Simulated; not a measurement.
The numbers below are computed, except where a source is named.
The copper ion Cu+, configuration [Ar] 3d10. Level of theory: Dirac Kohn-Sham, BLYP, spin-unpolarised, spherical densities, finite nucleus; Fermi nuclear charge, rms radius 3.8823 fm (a radial shooting solver on a logarithmic mesh with Libxc functionals).

Spin-orbit splittings of the eigenvalues, e(l+1/2) - e(l-1/2), with zeta = 2 splitting/(2l+1) and mean radii in bohr:

shell  occ.  splitting (eV)  zeta (eV)  <r> j=l-1/2  <r> j=l+1/2
2p        6           20.52      13.68       0.2041       0.2074
3p        6           2.583      1.722       0.7430       0.7539
3d       10          0.2734     0.1094        1.012        1.022
4p        0         0.09176    0.06117        3.408        3.447

Run time: the calculation behind this took 0.12 s of wall time on one thread (processor not recorded).
